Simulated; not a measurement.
The chlorine ion Cl3+, 14 electrons, occupied as [Ne] 3s2 3p2. Calculated with a radial shooting solver on a logarithmic mesh with Libxc functionals: scalar-relativistic Kohn-Sham, PBE, spin-polarised, spherical densities, finite nucleus; open shells are filled with parallel spins first; Fermi nuclear charge, rms radius 3.3654 fm.

Normalised radial functions P(r) = r R(r), r in bohr:

```
   r/bohr * 2s up, o 2s down (the largest magnitude, 1.56, reaches the edge; | marks zero, & curves that meet)
 0.006127                             |   &
 0.007851                             |    &
 0.009981                             |     &
  0.01269                             |      &
  0.01626                             |       &
  0.02067                             |         &
  0.02649                             |          &
  0.03367                             |           &
  0.04315                             |            &
  0.05485                             |            &
  0.06973                             |          &
  0.08936                             |       &
   0.1136                             | &
   0.1456                        &    |
   0.1851                &            |
   0.2352        &                    |
   0.3015   &                         |
   0.3832  &                          |
   0.4911     &                       |
   0.6243            &                |
   0.7936                   &         |
    1.017                        &    |
    1.293                           & |
    1.657                             &
    2.106                             &
    2.699                             &
    3.431                             &
    4.362                             &
    5.589                             &
```

2s up: eigenvalue -297.64 eV, 1 radial node at r = 0.124 bohr, <r> = 0.443 bohr, 90 % of the charge inside 0.693 bohr. 2s down: eigenvalue -297.21 eV, 1 radial node at r = 0.124 bohr, <r> = 0.443 bohr, 90 % of the charge inside 0.693 bohr.

Run time: the run behind this took 0.14 s of wall time on one thread (processor not recorded).
